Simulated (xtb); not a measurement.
diethyl ether (C₄H₁₀O), SMILES CCOCC. All values are semi-empirical tight-binding results from xtb (GFN2-xTB unless named), good for trends rather than for accurate numbers. Geometry optimised at GFN2-xTB. The values are those of a single conformer.

```
Quantity                                         Result
----------------------------------------  -------------
orbital gap                                    11.58 eV
dipole moment                                    1.41 D
zero-point energy                         83.9 kcal/mol
G − E(el) at 298.15 K (modified RRHO)     64.9 kcal/mol
static polarisability (D4 model)             56.8 bohr³
solvation energy, GFN2-xTB/ALPB(water)    -1.6 kcal/mol
solvation energy, GFN2-xTB/ALPB(benzene)  -4.6 kcal/mol
```

Computed IR lines (harmonic; lines under 4 % of the strongest left out, lines within 3 cm⁻¹ merged):
ν (cm⁻¹): 820 (w), 881 (w), 1069 (w), 1083 (m), 1098 (w), 1130 (vs), 1152 (m), 1180 (m), 1276 (w), 1343 (m), 1349 (w), 1398 (m), 1495 (w), 2834 (s), 2848 (s), 2875 (s), 2962 (m), 3039 (m), 3044 (s), 3051 (m), 3055 (m) (against the strongest line: vs over 80 %, s over 45 %, m over 15 %, w over 4 %, vw less)
